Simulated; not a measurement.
Reactions of `C=C[Si](N)(N)O`.

Program: an electronic-structure code. Geometries: PBE0-D4/def2-TZVP. ΔE: electronic, gas phase. CCSD(T)/CBS adds triple-zeta CCSD(T) − MP2 to the extrapolated MP2 energy (def2 sets, frozen cores). This one scheme is used for every species. Functionals use def2-TZVPP. Open shells (•) are unrestricted, without spin–orbit coupling. For Br outer-core shells are correlated without core-valence functions, which leaves a few kJ/mol of doubt a bond. Scalar relativity is left out up to krypton. One conformer a species, not always the lowest.

```
                                                      reaction  ωB97X-V (kcal/mol)  CCSD/CBS(def2) (kcal/mol)  CCSD(T)/CBS(def2) (kcal/mol)
               `C=C[Si](N)(N)O` + H₂O → `C=C[Si](N)(O)O` + NH₃               -11.2                      -10.6                         -10.4
`C=C[Si](N)(N)O` + `BN[SiH3]` → `BN([SiH3])C=C` + `N[SiH](N)O`                11.4                       12.2                          11.8
              `C=C[Si](N)(N)O` + HCl → `C=C[Si](N)(O)Cl` + NH₃               -10.4                       -9.9                         -10.1
         `C=C[Si](N)(N)O` + SiH₄ → `C=C[Si](N)(O)[SiH3]` + NH₃                18.5                       19.4                          18.8
                   `C=C[Si](N)(N)O` → `[OH]`• + `C=C[Si](N)N`•               136.5                      136.9                         139.0
               `C=C[Si](N)(N)O` + H–F → `C=C[Si](N)(N)F` + H₂O               -12.3                      -12.3                         -11.8
           `C=C[Si](N)(N)O` + HBr → `N[Si](N)(O)Br` + ethylene               -25.4                      -26.0                         -25.5
               `C=C[Si](N)(N)O` + H₂ → `N[SiH](N)O` + ethylene                -3.4                       -4.2                          -2.9
               `C=C[Si](N)(N)O` + CH₄ → `C=C[Si](C)(N)O` + NH₃                17.7                       17.9                          17.6
  `C=C[Si](N)(N)O` + silanol → `N[Si](N)(O)O[SiH3]` + ethylene               -31.5                      -32.5                         -31.7
```

Largest T1 diagnostic: 0.023, for `C=C[Si](N)N`•.

Wall-clock times of runs on species here (2 to 15 atoms): PBE0-D4/def2-TZVPP single point (23 runs), 0.05 to 16 s each on 2 to 4 threads, plus one NVIDIA H100 GPU for 8 of the runs; wB97X-V/def2-TZVPP single point (23 runs), 0.15 to 22 s each on 2 to 4 threads, plus one NVIDIA H100 GPU for 8 of the runs; PBE0-D4/def2-TZVP vibrational analysis (15 runs), 0.15 s to 2.7 min each on 2 to 4 threads, plus one NVIDIA H100 GPU for one of the runs; PBE0-D4/def2-TZVP relaxation (23 runs), 0.15 to 68 s each on 2 to 4 threads, plus one NVIDIA H100 GPU for 9 of the runs. They ran on AMD EPYC 7R13 or Arm Neoverse V2 (where recorded). Some hosts and some GPUs were shared, and the program was a development build.
